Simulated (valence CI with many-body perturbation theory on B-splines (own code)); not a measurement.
**Basis-set convergence for Cn72+**

Calculated by valence CI with perturbative core correlation (CI+MBPT): four valence electrons over a frozen Dirac-Fock core [Kr], a basis of 7 s, 7 p, 8 d, 6 f, 4 g, 1 h functions for each j, with the one-electron correlation potential Σ1, the two-electron term Σ2, the three-electron term Σ3, Breit, model QED; selected CI, second order for the rest, scaled by the run's own slope (own B-spline code, finite nucleus).

The last digits are not significant, and no measured levels were compared; by estimate large intervals hold to a few tenths of a per cent, small ones and those within an open d or f shell to about a per cent. The list stops below the first excitations out of the core. Only levels of the ground parity were solved; by the run's estimate the other parity begins above the list, which can be wrong where configurations are misplaced. The start configuration was taken from a lighter ion of the sequence.

The reference run has the lowest level (4d3/2^4) J=0 and an ionisation energy of 5589.78 eV. Its largest variational space holds 13816 state functions.

Levels are named by their leading jj configuration (3d3/2^4 stands for four electrons in 3d with j = 3/2), which in mixed levels can hold well under half, so a name can repeat and another be missing.

Changed runs:
A. basis 6 s, 6 p, 5 d, 5 f, 1 g
B. basis 5 s, 5 p, 4 d, 4 f

Excitation energies of the reference run in cm⁻¹, and shifts in cm⁻¹:

| Level | Reference | A | B |
| --- | --- | --- | --- |
| (4d3/2^3 4d5/2) J=1 | 1226110 | -271 | -571 |
| (4d3/2^3 4d5/2) J=4 | 1296230 | -21 | +244 |
| (4d3/2^3 4d5/2) J=2 | 1320130 | -71 | +512 |
| (4d3/2^3 4d5/2) J=3 | 1335440 | -53 | +556 |
| Ionisation energy (eV) | 5589.78 | -0.07 | -0.16 |

Cost: 3 timed runs behind this took 31 to 42 s of wall time each, on one thread of Arm Neoverse V1. The hosts were shared, so the times are rough.
